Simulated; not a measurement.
The numbers below are computed, except where a source is named.
Initial-state core-level shifts of the mendelevium ion Md+ when its valence configuration changes from [Rn] 5f13 7s1. Level of theory: scalar-relativistic Kohn-Sham, PBE, spin-polarised, spherical densities, finite nucleus; open shells are filled with parallel spins first (spin-orbit coupling, left out, can overturn this in heavy ions); Fermi nuclear charge, rms radius 5.89 fm (estimated from 0.836 A^(1/3) + 0.57 fm) (a radial shooting solver on a logarithmic mesh with Libxc functionals). Shifts are changes of the shell-averaged eigenvalues in eV (positive: less bound); the change of the density at the nucleus, which sets a Mossbauer isomer shift, is in e/bohr^3, on a base of 1.496e+07.

valence                2s       3s       3d       4p  density at nucleus
5f12 6d1 7s1       -5.821   -6.131   -6.120   -6.090                +223
5f13 6d1           +0.783   +0.770   +0.774   +0.772                -351
5f12 7s1 7p1       -8.875   -9.154   -9.149   -9.116                +253
5f12 7s2           -7.197   -7.483   -7.478   -7.441                +650
5f12.5 7s1.5       -3.499   -3.635   -3.632   -3.618                +303
5f12.5 6d0.5 7s1   -2.900   -3.045   -3.041   -3.029                +108
5f14               +6.092   +6.313   +6.310   +6.306                -484
5f11 6d1 7s2      -13.420  -14.082  -14.064  -13.963                +932
5f10 7s1 7p3      -28.266  -29.286  -29.267  -29.033                +885

Timing: 10 timed runs behind this needed 0.38 to 0.41 s of wall time each (median 0.39 s), on one thread (processor not recorded).
